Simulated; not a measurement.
`[SiH3]CO[SiH3]` + `[CH3][GaH][SH]` → `[SiH3][CH2][GaH][SH]` + `CO[SiH3]`  (formal exchange of groups at the Si–C bond)

Calculated with an electronic-structure code (gas phase, PBE0-D4/def2-TZVP geometries, no zero-point term in ΔE). CCSD(T)/CBS adds triple-zeta CCSD(T) − MP2 to the extrapolated MP2 energy (def2 sets, frozen cores). DFT in def2-TZVPP. For Ga outer-core shells are correlated without core-valence functions, which leaves a few kJ/mol of doubt a bond. Scalar relativity is left out up to krypton. One conformer a species, not always the lowest.

`[SiH3]CO[SiH3]`:

```xyz
12

Si    0.981    1.559    1.077
C     0.445    0.353   -0.276
O    -0.569   -0.496    0.243
Si   -1.253   -1.671   -0.686
H    -0.176    2.383    1.508
H     2.043    2.447    0.530
H     1.517    0.809    2.241
H     0.080    0.912   -1.149
H     1.311   -0.232   -0.616
H    -1.905   -1.075   -1.886
H    -2.255   -2.351    0.166
H    -0.220   -2.637   -1.152
```

`[CH3][GaH][SH]`:

Z-matrix (Å, degrees):
```
C
Ga 1 1.960
H 1 1.090 2 112.0
H 1 1.093 2 110.0 3 121.2
H 1 1.093 2 109.8 3 -120.9
S 2 2.208 1 119.9 3 2.7
H 2 1.564 1 126.4 3 -177.5
H 6 1.343 2 95.1 1 -0.1
```

`[SiH3][CH2][GaH][SH]`:

```xyz
11

Si   -1.188    0.956    0.382
C    -0.405   -0.736    0.494
Ga    1.517   -0.724    0.096
S     2.151   -0.230   -1.956
H    -1.093    1.468   -1.013
H    -2.623    0.933    0.774
H    -0.481    1.918    1.273
H    -0.898   -1.392   -0.231
H    -0.561   -1.154    1.492
H     2.676   -1.017    1.101
H     0.905   -0.022   -2.413
```

`CO[SiH3]`:

Cartesian coordinates in Å:
```
C 0.882 0.876 -0.555
O 0.277 0.408 0.627
Si -0.829 -0.806 0.628
H 1.443 0.081 -1.061
H 1.577 1.675 -0.291
H 0.140 1.278 -1.255
H -1.224 -1.013 2.040
H -0.247 -2.056 0.063
H -2.018 -0.443 -0.195
```

Task: Is it downhill or uphill in electronic energy at CCSD(T)/CBS, and by how much? (Best estimate.)

Result: The calculation gave: Downhill: ΔE = -27.3 kJ/mol.

Task: What do these levels give: PBE-D4, r2SCAN, CCSD/def2-TZVPP, HF/def2-QZVPP, MP2/def2-QZVPP, SCS-MP2/def2-QZVPP? (Estimate.)

Result: the program gave: PBE-D4 -23.1, r2SCAN -24.5, CCSD/def2-TZVPP -25.9, HF/def2-QZVPP -23.7, MP2/def2-QZVPP -29.4, SCS-MP2/def2-QZVPP -27.6 kJ/mol.

Largest T1 diagnostic among the species: 0.013.

The D4 term adds −4.1 kJ/mol with B3LYP and −2.2 kJ/mol with PBE0; it sums over pairs of atoms, weighted by their polarisabilities, and B3LYP, whose exchange is more repulsive, gets the larger term.

B3LYP here is the variant with VWN-RPA as its local correlation; programs differ in this.

Wall-clock times of runs on species here (8 to 12 atoms): PBE-D4/def2-TZVPP single point (4 runs), 2.1 to 3.4 s each; PBE0-D4/def2-TZVPP single point (4 runs), 2.5 to 3.9 s each; PBE0-D4/def2-TZVP relaxation (4 runs), 15 to 29 s each; MP2/def2-QZVPP single point (4 runs), 16 to 26 s each; CCSD(T)/def2-TZVPP single point (4 runs), 40 s to 2.6 min each; PBE0-D4/def2-TZVP vibrational analysis (3 runs), 80 s to 2 min each. They ran on 2 to 4 threads of Arm Neoverse V2 (where recorded). Some hosts were shared with other jobs. The program was a development build.
